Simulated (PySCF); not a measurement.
Theory: delta-SCF UKS SCAN, pcX-2 on the ionised atom, pcseg-1 elsewhere, spin-free X2C (PySCF 2.14.0). Geometries: PBE0-D3(BJ)/def2-SVP; isolated species, one conformer each. Values against the vacuum level. Spin–orbit and ligand-field terms were added within each 2p shell after the spin-free SCF.

Question: Order these sites by rising C 1s binding energy.
A. C2 in `[CH2:1]=[CH:2][O:3][SiH2:4][NH2:5]`
B. C5 in `[N:1]#[C:2][c:3]1[cH:4][cH:5][c:6]([Cl:7])[cH:8][cH:9]1`
C. C3 in `[CH3:1][CH:2]([CH3:3])[Si@@H:4]1[CH2:5][CH2:6][SiH2:7][NH:8]1`
D. C4 in `[O:1]=[C:2]([O-:3])[C@H:4]1[CH2:5][O:6]1`
E. C4 in `[CH3:1]/[CH:2]=[CH:3]/[CH2:4][SiH2:5][SiH2:6][NH:7][CH3:8]`

Answer: D (287.20 eV), E (290.03 eV), C (290.34 eV), B (291.20 eV), A (292.14 eV).

From the lowest up, the atoms are bonded to: O, 2 C and H in a species of charge -1 (287.20); C, 2 H and Si (290.03); C and 3 H (290.34); 2 C (aromatic in the SMILES) and H (291.20); O, C (double bond) and H (292.14).

Question: Order these sites by rising Si 1s binding energy.
A. Si4 in `[CH3:1][CH:2]([CH3:3])[Si@@H:4]1[CH2:5][CH2:6][SiH2:7][NH:8]1`
B. Si5 in `[CH3:1]/[CH:2]=[CH:3]/[CH2:4][SiH2:5][SiH2:6][NH:7][CH3:8]`
C. Silicon in `C=CO[SiH2]N`

Answer: B (1845.57 eV), A (1845.92 eV), C (1847.59 eV).

From the lowest up, the atoms are bonded to: C, 2 H and Si (1845.57); N, 2 C and H (1845.92); O, N and 2 H (1847.59).

Question: Rank by computed Si 2p3/2 binding energy, lowest first.
A. Si5 in `[CH3:1]/[CH:2]=[CH:3]/[CH2:4][SiH2:5][SiH2:6][NH:7][CH3:8]`
B. Si7 in `[CH3:1][CH:2]([CH3:3])[Si@@H:4]1[CH2:5][CH2:6][SiH2:7][NH:8]1`
C. Silicon in `C=CO[SiH2]N`

Answer: A (105.85 eV), B (106.43 eV), C (107.59 eV).

From the lowest up, the atoms are bonded to: C, 2 H and Si (105.85); N, C and 2 H (106.43); O, N and 2 H (107.59).

1 of these hole states is spin-contaminated (⟨S²⟩ 0.85, against 0.75; counted from 0.85) and less certain. The basis sets have no added diffuse functions, a weakness for anions.

Run times: 5 timed runs behind this (inputs of 9 to 23 atoms) needed 26 s to 6.4 min of wall time each (median 94 s), on one thread of AMD EPYC 9R45 or Arm Neoverse N1 (where recorded). Some hosts were shared with other jobs.
